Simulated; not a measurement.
Values are calculated unless marked as measured or tabulated.
Mean orbital radii <r> (bohr) of the rutherfordium ion Rf+, [Rn] 5f14 6d1 7s2, at several levels of relativity; Dirac values are averaged over j with weights 2j + 1. Spin-unpolarised spherical Kohn-Sham, LDA (Slater exchange, Perdew-Wang correlation), point nucleus unless stated (finite: rms radius 5.9532 fm), a radial shooting solver on a logarithmic mesh with Libxc functionals. A level marked "c x" has the speed of light scaled by that factor and shares open shells by 2j + 1; other Dirac levels either fill j = l - 1/2 first or share by 2j + 1.

shell       non-rel.  scalar-rel., finite nucleus  Dirac, 2j+1 shares  Dirac, c x 10  change of magnitude, last against first (%)
4d            0.3016                       0.2971              0.2973         0.3016                                        -0.02
4f            0.2814                       0.2851              0.2858         0.2814                                        +0.01
5s            0.6231                       0.5249              0.5246         0.6222                                        -0.14
5p            0.6425                       0.5995              0.5943         0.6420                                        -0.07
5d            0.6931                       0.6881              0.6898         0.6930                                        -0.01
6s             1.397                        1.140               1.141          1.395                                        -0.15
6p             1.558                        1.453               1.441          1.557                                        -0.07
5f            0.8813                       0.9404              0.9460         0.8818                                        +0.05
6d             2.252                        2.434               2.444          2.253                                        +0.06
7s             3.593                        3.011               3.009          3.588                                        -0.12
7p (empty)     4.319                        4.216               4.165          4.317                                        -0.03
6f (empty)     9.290                        12.75               12.73          9.313                                        +0.25

Time and hardware: 4 timed runs behind this needed 0.18 to 0.29 s of wall time each, on one thread (processor not recorded).
